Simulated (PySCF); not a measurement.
# Computed vibrations of [Dy(CN)3]−

[Dy(CN)3]− (singlet in the valence; each metal's 4f electrons, 10 of them, lie in its core potential, out of spins and levels). PySCF 2.14.0, RKS PBE0, Dy lcecp-0-SVP with ECP56, C def2-SVP, N def2-SVP; non-relativistic Hamiltonian with scalar-relativistic core potentials where named; density fitting; no spin-orbit coupling. Central differences of gradients.

```xyz
7

Dy    0.0000    0.0000    0.0000
C     2.5889    0.0000    0.0000
N     3.7581    0.0000    0.0000
C    -1.2944    2.2420    0.0000
N    -1.8790    3.2546    0.0000
C    -1.2944   -2.2420    0.0000
N    -1.8790   -3.2546    0.0000
```

Run from Python with OMP_NUM_THREADS=2. Where DIIS fails, smearing, a level shift and second-order steps follow.
It took 74 s on 2 threads of Arm Neoverse V1, with other jobs on the host.

(1) What are the harmonic wavenumbers and infrared intensities?

(2) Is this a minimum?

An lcecp potential fixes the number of 4f electrons, so in runs with it no electron can move into or out of that shell; real Dy(II) is rare or takes another configuration.

Answers

(1) Modes are labelled in D3h; negative numbers are unstable modes, those under 60 cm⁻¹ near the noise; a finer grid moves soft modes by up to 10 cm⁻¹.
```json
{"cm⁻¹": "40", "km/mol": "46.3", "symmetry": "a2''"}
{"cm⁻¹": "43", "km/mol": "14.1", "symmetry": "e'"}
{"cm⁻¹": "43", "km/mol": "14.1", "symmetry": "e'"}
{"cm⁻¹": "117", "km/mol": "0.0", "symmetry": "e''"}
{"cm⁻¹": "117", "km/mol": "0.0", "symmetry": "e''"}
{"cm⁻¹": "128", "km/mol": "0.0", "symmetry": "a2'"}
{"cm⁻¹": "132", "km/mol": "29.6", "symmetry": "a2''"}
{"cm⁻¹": "168", "km/mol": "3.0", "symmetry": "e'"}
{"cm⁻¹": "168", "km/mol": "3.0", "symmetry": "e'"}
{"cm⁻¹": "254", "km/mol": "0.0", "symmetry": "a1'"}
{"cm⁻¹": "265", "km/mol": "104.2", "symmetry": "e'"}
{"cm⁻¹": "265", "km/mol": "104.2", "symmetry": "e'"}
{"cm⁻¹": "2261", "km/mol": "0.0", "symmetry": "a1'"}
{"cm⁻¹": "2261", "km/mol": "6.0", "symmetry": "e'"}
{"cm⁻¹": "2261", "km/mol": "6.0", "symmetry": "e'"}
```

(2) Yes, within the noise of the softest modes. Ideal gas at 298.15 K and 1 bar: S = 459.7 J/(mol K), Cp = 128.1 J/(mol K), H − H(0 K) = 30.8 kJ/mol (rigid rotor, harmonic modes, spin degeneracy alone, that of the 4f electrons in the core included; the modes under 60 cm⁻¹ make these uncertain).
